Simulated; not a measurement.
Two isomers of C2H7NOSi: A = `N/C([SiH3])=C\O`, B = `C[SiH2]C(N)=O`.

Program: an electronic-structure code. Geometries: PBE0-D4/def2-TZVP. ΔE: electronic, gas phase. CCSD(T)/CBS is the MP2 limit (def2-TZVPP, def2-QZVPP) plus CCSD(T) − MP2 in def2-TZVPP, frozen cores. DFT in def2-TZVPP. B3LYP here is the variant with VWN-RPA as its local correlation; programs differ in this. One conformer a species, not always the lowest.

Question: Which is lower in electronic energy at CCSD(T)/CBS, and by how much? (Estimate.)

Answer: the program gave: B, by 117.6 kJ/mol.

Question: Give E(B) − E(A) in kJ/mol with B3LYP, r2SCAN-D4, MP2/def2-TZVPP, ωB97M-V, CCSD(T)/def2-TZVPP, HF/def2-TZVPP, PBE0-D4. (An estimate is asked.)

Answer: Computed: B3LYP -128.7, r2SCAN-D4 -131.0, MP2/def2-TZVPP -121.5, ωB97M-V -124.3, CCSD(T)/def2-TZVPP -118.0, HF/def2-TZVPP -129.6, PBE0-D4 -123.4. None reverses the order clearly.

Largest T1 diagnostic: 0.015.

From PBE to PBE0 (25 % exact exchange), in def2-TZVPP and without D4, E(B) − E(A) moves by +3.1 kJ/mol. In def2-TZVPP, CCSD(T) changes the Hartree–Fock value by +11.7 kJ/mol (the triples alone add +0.7 kJ/mol) and MP2 changes it by +8.1 kJ/mol.

Wall times of runs on species here (12 atoms): PBE0-D4/def2-TZVPP single point (2 runs), 3 to 3.1 s each; CCSD(T)/def2-TZVPP single point (2 runs), 3.2 min each. They ran on 4 threads of Arm Neoverse V1 (where recorded). Some hosts were shared with other jobs. The program was a development build.
